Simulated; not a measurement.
The structure below was handed to an optimiser as a first guess. CHO2 (intended: SMILES O=[C]O), torsions set: O1-C2-O3-H4 = 60 deg.

```xyz
4

O      1.3065    -0.6842    -0.1995
C      0.6121     0.2577     0.0356
O     -0.6377     0.5130    -0.1427
H     -1.2808    -0.0866     0.3066
```
Charge 0, spin multiplicity 2.

Method: PBE/def2-TZVP, unrestricted as run.

After 7 energy evaluations the energy has fallen by 34.24 kJ/mol and the intended bonds are there. The end point (Cs): minimum. The set torsions now read 0°.

Final geometry:
```xyz
4

O      1.1969    -0.7309    -0.0826
C      0.6267     0.3149    -0.1441
O     -0.6578     0.6216     0.0136
H     -1.1657    -0.2056     0.2131
```

Another start of this set ends 7.31 kJ/mol lower at this level (same bonds; that end against this one: another conformation, H–O–C–O torsions 180° against 0°; Cs). At the end point <S²> = 0.75. Bonds are judged by distance (1.2 times the sum of covalent radii, 1.32 for bridging hydrogen, 1.5 where pieces are held stiffly; atoms across a flat four-ring of two O, N, S or halogen bridges, and doubly bridged s-block atoms, are not joined).
